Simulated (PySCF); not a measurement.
An unknown is described by computed data only.

Formula: C5H7NO2.

* Dipole: 2.60 D [PBE0/pcSseg-1]
* 1H NMR: chemical shifts (computed TMS as zero) by class: 5.26 (1 H), 5.05 (1 H), 3.93 (1 H), 2.81 (3 H), 2.56 (1 H) ppm [GIAO PBE0/pcSseg-1]
* 13C NMR: chemical shifts (computed TMS as zero) by class: 157.7 (1 C), 153.7 (1 C), 86.2 (1 C), 85.5 (1 C), 32.6 (1 C) ppm [GIAO PBE0/pcSseg-1]
* Rotational structure: rotational constants A, B, C: 6.274, 1.303, 1.092 GHz [GFN2-xTB]
* NMR, other nuclei: isotropic shieldings of nuclei other than C and H, by class: 201 (1 N), 71 (1 O), 237 (1 O) ppm [GIAO PBE0/pcSseg-1]

The electronic properties come from PySCF, for the isolated species, density fitting. Levels stand in brackets. Geometry: GFN2-xTB, one conformer, isolated molecule. NMR classes are plain means over equivalent atoms (diastereotopic ones count apart unless rotation or inversion swaps them), as if these changed places fast.

Problem. What is the compound? Reason from the data.

Solution. Numbering: `[CH3:1][NH:2][c:3]1[cH:4][cH:5][c:6]([OH:7])[o:8]1`. Its formula, C5H7NO2, gives 3 degrees of unsaturation: 1 ring and 2 π bonds in the structure found (Kekulé form). 5 carbons fall into 5 classes; from least to most shielded: aromatic carbon bearing oxygen [C6] (157.7 ppm), aromatic carbon bearing nitrogen [C3] (153.7 ppm), aromatic CH carbon [C4] (86.2 ppm), aromatic CH carbon [C5] (85.5 ppm), N-methyl carbon [C1] (32.6 ppm). Hydrogen classes from least to most shielded: 1 H on an aromatic CH carbon, C5 (5.26 ppm), 1 H on an aromatic CH carbon, C4 (5.05 ppm), 1 H on a phenol-type oxygen, O7 (3.93 ppm), 3 H on an N-methyl carbon, C1 (2.81 ppm), 1 H on an aniline-type nitrogen, N2 (2.56 ppm). The other shieldings belong to: 201 ppm, aniline-type nitrogen [N2]; 71 ppm, furan-type oxygen [O8]; 237 ppm, phenol-type oxygen [O7]. The optimised geometry has point group C1 and is an asymmetric top. Structure: `CNc1ccc(O)o1`. Computed isomers that give other values at the same levels: `COc1ncoc1C` (13C chemical shifts (computed TMS as zero) by class: 159.4 (1 C), 149.1 (1 C), 132.4 (1 C), 57.6 (1 C), 11.5 (1 C) ppm); `NC(=O)C(=O)C1CC1` (13C chemical shifts (computed TMS as zero) by class: 207.4 (1 C), 162.1 (1 C), 18.7 (2 C), 16.3 (1 C) ppm); `C=C(/C=N/C)C(=O)O` (13C chemical shifts (computed TMS as zero) by class: 170.7 (1 C), 160.9 (1 C), 140.5 (1 C), 138.9 (1 C), 51.9 (1 C) ppm). The assignments are read from this structure; whether some other isomer fits the data as well wasn't checked.

The values belong to the conformer `[CH3:1][NH:2][c:3]1[cH:4][cH:5][c:6]([OH:7])[o:8]1`: C1–N2–C3–C4 24°, H–O7–C6–C5 178°.

Run times: 4 timed runs behind this (PBE0/pcSseg-1 NMR shielding; inputs of 15 atoms) needed 22 to 35 s of wall time each, on one thread of Arm Neoverse V1 (where recorded). Some hosts were shared, so the times are rough.
